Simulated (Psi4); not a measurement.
Someone meant to run PBE0/6-31G* (Psi4) on CH$_{3}$ (SMILES [CH3]), doublet, geometry from GFN2-xTB.

Input for Psi4:
```
memory 2 GB

molecule mol {
0 2
  C     0.000000   -0.000000    0.000000
  H    -0.028276    1.067041   -0.007283
  H     0.938235   -0.509006    0.007484
  H    -0.909960   -0.558035   -0.000202
units bohr
}

set basis 6-31g*
set reference uks

energy('pbe0')
print_variables()
```

The log (banner, timings and long lists left out):

```
   => Loading Basis Set <=

    Name: 6-31G*
    Role: ORBITAL
    Keyword: BASIS

         ---------------------------------------------------------
                                   SCF
               by Justin Turney, Rob Parrish, Andy Simmonett
                          and Daniel G. A. Smith
                              UKS Reference
         ---------------------------------------------------------

  ==> Geometry <==

    Molecular point group: c1
    Full point group: C1

    Geometry (in Bohr), charge = 0, multiplicity = 2:

       Center              X                  Y                   Z               Mass
    ------------   -----------------  -----------------  -----------------  -----------------
         C            0.000000067083     0.000000000000     0.000000067083    12.000000000000
         H           -0.028275932917     1.067041000000    -0.007282932917     1.007825032230
         H            0.938235067083    -0.509006000000     0.007484067083     1.007825032230
         H           -0.909959932917    -0.558035000000    -0.000201932917     1.007825032230

  Running in c1 symmetry.

  Rotational constants: A =     34.94868  B =     34.94864  C =     17.47433 [cm^-1]
  Rotational constants: A = 1047734.97871  B = 1047733.86977  C = 523867.21212 [MHz]
  Nuclear repulsion =   18.485387753730613

  Charge       = 0
  Multiplicity = 2
  Electrons    = 9
  Nalpha       = 5
  Nbeta        = 4

  ==> Algorithm <==

  SCF Algorithm Type is DF.
  DIIS enabled.
  MOM disabled.
  Fractional occupation disabled.
  Guess Type is SAD.
  Energy threshold   = 1.00e-06
  Density threshold  = 1.00e-06
  Integral threshold = 1.00e-12

  ==> Primary Basis <==

  Basis Set: 6-31G*
    Blend: 6-31G*
    Number of shells: 12
    Number of basis functions: 21
    Number of Cartesian functions: 21
    Spherical Harmonics?: false
    Max angular momentum: 2

  ==> DFT Potential <==

   => LibXC <=

    Version 7.1.2
    S. Lehtola, C. Steigemann, M. J. T. Oliveira, and M. A. L. Marques,  SoftwareX 7, 1–5 (2018) (10.1016/j.softx.2017.11.002)

   => Composite Functional: PBE0 <=

    PBE0 Hyb-GGA Exchange-Correlation Functional

    C. Adamo and V. Barone,  J. Chem. Phys. 110, 6158 (1999) (10.1063/1.478522)
    M. Ernzerhof and G. E. Scuseria,  J. Chem. Phys. 110, 5029 (1999) (10.1063/1.478401)

    Deriv               =              1
    GGA                 =           TRUE
    Meta                =          FALSE

    Exchange Hybrid     =           TRUE
[...]
      Ntotal   =    8.9999968788 ; deviation = -3.121e-06

   @Spin Contamination Metric:   1.431458003E-03
   @S^2 Expected:                7.500000000E-01
   @S^2 Observed:                7.514314580E-01
   @S   Expected:                5.000000000E-01
   @S   Observed:                5.000000000E-01

    Orbital Energies [Eh]
    ---------------------

    Alpha Occupied:

[...]
    Alpha Virtual:

[...]
      21A      4.246673

    Beta Occupied:

[...]
       4A     -0.554141

    Beta Virtual:

[...]
    Final Occupation by Irrep:
              A
    DOCC [     4 ]
    SOCC [     1 ]
    NA   [     5 ]
    NB   [     4 ]

  @DF-UKS Final Energy:   -37.98187000557021

   => Energetics <=

    Nuclear Repulsion Energy =             18.4853877537306133
    One-Electron Energy =                 -84.3649348299280462
    Two-Electron Energy =                  33.4141658495999749
    DFT Exchange-Correlation Energy =      -5.5164887789727430
    Empirical Dispersion Energy =           0.0000000000000000
    VV10 Nonlocal Energy =                  0.0000000000000000
    Total Energy =                        -37.9818700055702081

  UHF NO Occupations:
  HONO-2 :    3  A 1.9999723
  HONO-1 :    4  A 1.9993400
  HONO-0 :    5  A 1.0000000
  LUNO+0 :    6  A 0.0006600
  LUNO+1 :    7  A 0.0000277
  LUNO+2 :    8  A 0.0000277
  LUNO+3 :    9  A 0.0000005

Computation Completed

Properties will be evaluated at   0.000000,   0.000000,   0.000000 [a0]

Properties computed using the SCF density matrix

 Multipole Moments:

 ------------------------------------------------------------------------------------
     Multipole            Electronic (a.u.)      Nuclear  (a.u.)        Total (a.u.)
 ------------------------------------------------------------------------------------

 L = 1.  Multiply by 2.5417464519 to convert [e a0] to [Debye]
 Dipole X            :         -0.0000002           -0.0000004           -0.0000006
 Dipole Y            :         -0.0000016            0.0000000           -0.0000016
 Dipole Z            :          0.0000002           -0.0000004           -0.0000002
 Magnitude           :                                                    0.0000017

 ------------------------------------------------------------------------------------

  Variable Map:
  ----------------------------------------------------------------------------
[...]
  Array Variable Map:
  ----------------------------------------------------------------------------
[...]
[...]
```

Problem. Diagnose this run.

Solution. Units bohr was typed over coordinates in ångström. The run ends without an error, but with the wrong result: -37.98187 Eh against -39.78000 Eh for the correct input (1128.3 kcal/mol). Signs: nuclear repulsion 18.49 Eh in place of 9.78 Eh. Mend: drop the line.
```diff
-units bohr
 }
```
